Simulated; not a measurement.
Program: an electronic-structure code. Geometries: PBE0-D4/def2-TZVP. ΔE: electronic, gas phase. CBS: MP2 limit from def2 TZ/QZ plus the TZ coupled-cluster correction, frozen cores. For Br, Ge outer-core shells are correlated without core-valence functions, which leaves a few kJ/mol of doubt a bond. Scalar relativity is left out up to krypton. One conformer a species, not always the lowest.

Consider the redistribution: `N[Si](O)(Cl)Br` + `CC#C[O][GeH3]` → `C[Si](O)(Cl)Br` + `NC#C[O][GeH3]`.

`N[Si](O)(Cl)Br`:

```xyz
8

N    -0.198    1.221    0.026
Si   -0.125   -0.466   -0.097
O     1.356   -1.023    0.274
Cl   -1.567   -1.175    1.165
Br   -0.500   -1.288   -2.112
H    -1.088    1.666    0.183
H     0.404    1.788   -0.551
H     1.718   -0.724    1.112
```

`CC#C[O][GeH3]`:

```xyz
11

C    -2.236   -1.032    0.545
C    -1.072   -0.166    0.457
C    -0.119    0.565    0.397
O     0.898    1.365    0.344
Ge    2.303    0.849   -0.687
H    -3.156   -0.481    0.334
H    -2.172   -1.853   -0.174
H    -2.332   -1.472    1.541
H     1.780    0.701   -2.120
H     3.291    2.004   -0.519
H     2.816   -0.478   -0.118
```

`C[Si](O)(Cl)Br`:

```xyz
9

C    -0.343    0.038   -1.246
Si   -0.044   -0.008    0.567
O     1.534   -0.304    0.826
Cl   -1.188   -1.459    1.457
Br   -0.612    1.919    1.515
H     0.258    0.826   -1.703
H    -1.396    0.232   -1.454
H    -0.066   -0.921   -1.690
H     1.856   -0.323    1.729
```

`NC#C[O][GeH3]`:

Cartesian coordinates in Å:
```
N -1.332 0.301 -2.402
C -0.931 -0.074 -1.163
C -0.645 -0.462 -0.062
O -0.349 -0.891 1.131
Ge 1.136 -0.169 1.890
H -0.692 0.054 -3.142
H -1.621 1.265 -2.475
H 2.320 -0.504 0.976
H 0.902 1.342 1.995
H 1.212 -0.863 3.253
```

```csv
species,CCSD(T)/def2-TZVPP energy (Eh)
`N[Si](O)(Cl)Br`,-3453.30055
`CC#C[O][GeH3]`,-2268.37424
`C[Si](O)(Cl)Br`,-3437.24192
`NC#C[O][GeH3]`,-2284.39433
```

(1) Work out ΔE.

Largest T1 diagnostic among the species: 0.013.

## Answers

(1) ΔE = (-3437.24192) + (-2284.39433) − (-3453.30055) − (-2268.37424) = 0.03854 Eh = +1.05 eV. CCSD(T)/CBS gives +1.06 eV.

In def2-TZVPP, CCSD(T) changes the Hartree–Fock value by −0.07 eV (the triples alone add −0.01 eV) and MP2 changes it by −0.03 eV. From PBE to PBE0 (25 % exact exchange), in def2-TZVPP and without D4, ΔE moves by +0.06 eV.

Wall times of runs on species here (8 to 11 atoms): PBE0-D4/def2-TZVPP single point (4 runs), 2.4 to 7 s each on 2 to 4 threads; PBE0-D4/def2-TZVP relaxation (4 runs), 16 to 62 s each on 2 to 4 threads, plus one NVIDIA H100 GPU for one of the runs; PBE0-D4/def2-TZVP vibrational analysis (2 runs), 64 s to 5.1 min each on 2 to 4 threads, plus one NVIDIA H100 GPU for one of the runs; CCSD(T)/def2-TZVPP single point (4 runs), 3.1 s to 6.8 min each on 2 to 4 threads, plus one NVIDIA H100 GPU for one of the runs. They ran on various AMD EPYC and Arm Neoverse processors. The hosts and some GPUs were shared, so the times are rough. The program was a development build.
